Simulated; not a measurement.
A set of 12 reactions (group exchange), with CCSD(T)/CBS values in kJ/mol:

```csv
reaction,ΔE
`C#CB(O)F` + `CC(C)OC(C)(C)C` → `CC(C)OB(O)F` + `C#CC(C)(C)C`,-132.2
`CB(S)Br` + `OC(F)F` → `CB(O)S` + `FC(F)Br`,3.7
`[CH3][Zn][Te]C` + `BF` → `C[Te]BF` + `[CH3][ZnH]`,63.2
`[AlH2][SeH]` + `CO[SiH2]F` → `F[SiH2]OC[SeH]` + `[AlH3]`,173.1
`NB(O)CF` + `C=CCOC=O` → `C=CB(N)CF` + `O=COCO`,133.8
`CC(=O)CC(=O)C(C)C` + `C[CH](C)[InH2]` → `C[CH](C)[InH][CH](C)C` + `CC(=O)CC=O`,31.7
`C[SiH2]C(Cl)Cl` + `CC(F)(F)F` → `FC(F)(F)CC(Cl)Cl` + `C[SiH3]`,45.5
`Br[SiH]1CC1` + `BCC(F)Br` → `BC[SiH]1CC1` + `FC(Br)Br`,120.8
`O=C[SiH2]O[SiH3]` + `[CH3][InH2]` → `O=C[SiH2][CH2][InH2]` + `O[SiH3]`,94.1
`[CH3][InH][Br]` + `FC(I)O[SiH3]` → `[SiH3][O][InH][Br]` + `CC(F)I`,-92.2
`O[SiH](F)S` + `O[SiH3]` → `O[SiH2][SiH](O)S` + H–F,159.0
`CCN(C)BCl` + `CN[SiH3]` → `[SiH3]NCBCl` + `CCNC`,152.4
```

Program: an electronic-structure code. Geometries: PBE0-D4/def2-TZVP. ΔE: electronic, gas phase. CCSD(T)/CBS is the MP2 limit (def2-TZVPP, def2-QZVPP) plus CCSD(T) − MP2 in def2-TZVPP, frozen cores. This one scheme is used for every species. Functionals use def2-TZVPP. B3LYP here is the variant with VWN-RPA as its local correlation; programs differ in this. Elements past krypton have def2 core potentials. For Br, I, In, Se, Te outer-core shells are correlated without core-valence functions, which leaves a few kJ/mol of doubt a bond. Scalar relativity is left out up to krypton. One conformer a species, not always the lowest.

(1) Give the mean, mean absolute and largest difference (level minus CCSD(T)/CBS, kJ/mol) for: PBE-D4, r2SCAN-D4, B3LYP-D4, B2PLYP, r2SCAN, B3LYP, MP2/def2-TZVPP, SCS-MP2/def2-TZVPP, CCSD(T)/def2-TZVPP, MP2/def2-QZVPP, SCS-MP2/def2-QZVPP, HF/CBS(def2), MP2/CBS(def2), CCSD/CBS(def2). (Best estimate.)

The largest T1 diagnostic in the set is 0.015, for `CC(=O)CC=O` (customary mark 0.02).

CCSD(T)/CBS is a level of theory with its own doubt, and the functionals carry their triple-zeta basis error, so these figures describe this set and don't rank the functionals.

## Answers

(1) Computed: 
```json
{"level": "PBE-D4", "mean": "-6.0", "mean absolute": "11.9", "largest": "-26.3"}
{"level": "r2SCAN-D4", "mean": "-0.3", "mean absolute": "5.8", "largest": "-15.5"}
{"level": "B3LYP-D4", "mean": "0.2", "mean absolute": "5.4", "largest": "14.4"}
{"level": "B2PLYP", "mean": "1.3", "mean absolute": "3.7", "largest": "11.2"}
{"level": "r2SCAN", "mean": "-0.2", "mean absolute": "5.9", "largest": "-15.6"}
{"level": "B3LYP", "mean": "1.0", "mean absolute": "5.0", "largest": "13.7"}
{"level": "MP2/def2-TZVPP", "mean": "0.3", "mean absolute": "3.7", "largest": "-7.1"}
{"level": "SCS-MP2/def2-TZVPP", "mean": "0.9", "mean absolute": "3.7", "largest": "12.4"}
{"level": "CCSD(T)/def2-TZVPP", "mean": "-0.5", "mean absolute": "3.5", "largest": "-10.9"}
{"level": "MP2/def2-QZVPP", "mean": "0.6", "mean absolute": "2.7", "largest": "-7.3"}
{"level": "SCS-MP2/def2-QZVPP", "mean": "1.2", "mean absolute": "3.6", "largest": "12.0"}
{"level": "HF/CBS(def2)", "mean": "11.0", "mean absolute": "16.8", "largest": "41.3"}
{"level": "MP2/CBS(def2)", "mean": "0.8", "mean absolute": "3.3", "largest": "-7.3"}
{"level": "CCSD/CBS(def2)", "mean": "1.6", "mean absolute": "2.9", "largest": "8.3"}
```

Wall-clock times of runs on species here (2 to 24 atoms): PBE-D4/def2-TZVPP single point (47 runs), 0.2 to 20 s each on 2 to 4 threads, plus one NVIDIA H100 GPU for 8 of the runs; B3LYP-D4/def2-TZVPP single point (47 runs), 0.25 to 20 s each on 2 to 4 threads, plus one NVIDIA H100 GPU for 8 of the runs; r2SCAN-D4/def2-TZVPP single point (47 runs), 0.5 to 16 s each on 2 to 4 threads, plus one NVIDIA H100 GPU for 8 of the runs; MP2/def2-QZVPP single point (40 runs), 4.3 to 44 s each on 2 to 4 threads, plus one NVIDIA H100 GPU for 9 of the runs; PBE0-D4/def2-TZVP relaxation (47 runs), 0.76 s to 2 min each on 2 to 4 threads, plus one NVIDIA H100 GPU for 9 of the runs; PBE0-D4/def2-TZVP vibrational analysis (33 runs), 1.2 s to 10 min each on 2 to 4 threads, plus one NVIDIA H100 GPU for 3 of the runs. They ran on various AMD EPYC, Arm Neoverse and Intel Xeon processors (where recorded). Some hosts and some GPUs were shared with other jobs. The program was a development build.
